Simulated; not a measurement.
```xyz
12

C     2.056   -0.733   -0.172
Al    0.977    0.859   -0.522
Ge   -1.471    0.875   -0.013
N    -2.165   -0.692    0.726
H     1.479   -1.569    0.231
H     2.858   -0.502    0.539
H     2.549   -1.072   -1.089
H     1.681    2.151   -1.136
H    -2.324    1.121   -1.280
H    -1.850    1.986    0.994
H    -1.731   -0.932    1.608
H    -2.059   -1.491    0.113
```

Total charge 0; spin multiplicity 1.

Task: List the CAM-B3LYP/def2-TZVPP orbital energies in eV. (Estimate.)

Result: The calculation gave: Occupied: -10851.62, -1526.34, -1355.87, -1206.82, -1206.82, -1206.81, -390.71, -278.12, -170.68, -120.98, -120.98, -120.94, -114.39, -75.14, -74.92, -74.90, -34.61, -34.56, -34.49, -34.48, -34.48, -24.71, -20.79, -16.61, -14.57, -12.79, -12.65, -12.63, -11.41, -10.54, -9.92, -9.52, -7.69. Lowest empty: -0.75, 0.64, 1.36, 2.05, 2.72, 2.78, 3.36, 3.71.
